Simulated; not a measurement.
Molecular dynamics of ClGaH₃NO

Input:

```yaml
crystal:
  periodic: [false, false, false]
  atoms:
    - { symbol: Ga, position_ang: [0.020203, -0.020686, -0.040422] }
    - { symbol: O, position_ang: [0.121501, -0.373958, 1.705956] }
    - { symbol: H, position_ang: [-0.718509, -0.428194, 2.168408] }
    - { symbol: "N", position_ang: [1.62659, 0.188254, -0.819863] }
    - { symbol: H, position_ang: [2.435454, -0.277534, -0.371682] }
    - { symbol: H, position_ang: [1.719424, 0.184215, -1.809323] }
    - { symbol: Cl, position_ang: [-1.7938, 0.610479, -1.040431] }
basis:
  gaussian: { orbitals: def2-SVP }
hamiltonian:
  xc: pbe
  dispersion: d4
md:
  timestep: 0.5
  n_steps: 166
  ensemble: nvt_langevin
  temperature: 1000.0
  initial_velocities: maxwell_boltzmann
  seed: 307593
  friction: 0.02
```

Launched with:

```bash
$ dft run input.yaml --threads 2 --pin off --max-ram 3072MiB --backend cpu --events-out ev --progress --plain --runs-dir out
```

It goes on from the last frame of an earlier run, with new velocities.

Output, in part (step lines, the closing report, with atoms numbered from 0):

```
md step     0: t =     0.00 fs  T =   857.1 K  F+E_penalty+E_count = -68459.06926249 eV  E_kin = 0.775560 eV  (27 SCF iters)
[... lines left out ...]
Total energy: -68458.53547188 eV, -2515.8047757294 hartree
Atom 0 at    -0.023826     0.063868     0.096623 Å, force     1.267114    -0.098041     0.123756 eV/Å
Atom 1 at    -0.288927    -0.523735     1.721217 Å, force    -0.765610    -0.672780     2.723423 eV/Å
Atom 2 at    -0.950761    -0.602490     2.501413 Å, force     1.330491     0.434447    -2.395701 eV/Å
Atom 3 at     1.701375     0.053131    -0.656630 Å, force    -0.806378    -0.215732     0.484471 eV/Å
Atom 4 at     2.301271     0.524088     0.003912 Å, force     0.787515    -0.111780     1.220541 eV/Å
Atom 5 at     1.809134     0.727697    -1.402397 Å, force    -0.520911     0.267656    -1.180125 eV/Å
Atom 6 at    -1.727813     0.551077    -0.988298 Å, force    -1.292221     0.396230    -0.976365 eV/Å
Dipole moment:     0.152794     0.263979     0.236703 e Å
```

The steps, from the saved trajectory:

```
time (fs)  T (K)  potential energy less start (eV)
        0    857                             0.000
      2.5    642                             0.172
        5    788                             0.091
      7.5    481                             0.298
       10    485                             0.246
     12.5    665                             0.316
       15    687                             0.424
     17.5    821                             0.294
       20    956                             0.481
     22.5   1135                             0.384
       25    654                             0.698
     27.5    571                             0.591
       30    439                             0.722
     32.5    582                             0.659
       35    598                             0.701
     37.5    723                             0.641
       40    686                             0.546
     42.5    895                             0.330
       45    783                             0.368
     47.5    532                             0.563
       50    452                             0.587
     52.5    608                             0.501
       55    644                             0.479
     57.5    664                             0.589
       60    806                             0.498
     62.5    772                             0.365
       65   1132                             0.302
     67.5   1295                             0.302
       70    870                             0.576
     72.5    782                             0.555
       75    865                             0.541
     77.5    931                             0.684
       80   1159                             0.498
     82.5   1005                             0.545
```

The run went to its last step. The mean temperature of the second half is 16 % below the set value. A run of 0.083 ps of so small a system gives no equilibrium averages.

The same pairs are bonded in the first frame and the last. Pairs count as bonded within 1.25 times the sum of covalent radii (0.12 Å more for H–H).

Last frame:

```xyz
7
Properties=species:S:1:pos:R:3
Ga -0.024 0.064 0.097
O -0.289 -0.524 1.721
H -0.951 -0.603 2.501
N 1.701 0.053 -0.657
H 2.301 0.524 0.004
H 1.809 0.728 -1.402
Cl -1.728 0.551 -0.988
```

Run time: 3.3 min on 2 threads of Arm Neoverse V2 (shared host), peak memory 0.13 GiB.
